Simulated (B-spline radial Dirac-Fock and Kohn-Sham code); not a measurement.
# Magnetic form factor of the 5d shell of Ac¹⁵⁺

System: Ac¹⁵⁺, configuration [Xe] 4f14 5d6.

These are calculated numbers from an atomic code on a B-spline grid; the model is Dirac-Fock orbitals of the configuration average with a finite nucleus. ⟨j_K⟩ is the integral of the 5d radial density with the spherical Bessel function j_K(4πsr), s = sin θ/λ.

```csv
s (Å⁻¹),⟨j0⟩,⟨j2⟩,⟨j4⟩
0,1.0000,0.0000,0.0000
0.05,0.9841,0.0063,0.0000
0.1,0.9377,0.0246,0.0002
0.15,0.8644,0.0528,0.0010
0.2,0.7699,0.0877,0.0031
0.25,0.6612,0.1255,0.0071
0.3,0.5457,0.1625,0.0135
0.35,0.4305,0.1950,0.0225
0.4,0.3219,0.2203,0.0341
0.45,0.2247,0.2365,0.0478
0.5,0.1422,0.2430,0.0630
0.6,0.0263,0.2283,0.0936
0.7,-0.0283,0.1861,0.1184
0.8,-0.0378,0.1315,0.1315
0.9,-0.0219,0.0786,0.1312
1,0.0026,0.0361,0.1191
1.1,0.0250,0.0078,0.0992
1.2,0.0399,-0.0070,0.0757
1.4,0.0459,-0.0083,0.0325
1.6,0.0324,0.0059,0.0059
```

Radial moments of the shell: ⟨r²⟩ = 0.8694, ⟨r⁴⟩ = 1.077, ⟨r⁶⟩ = 1.767 in powers of bohr.
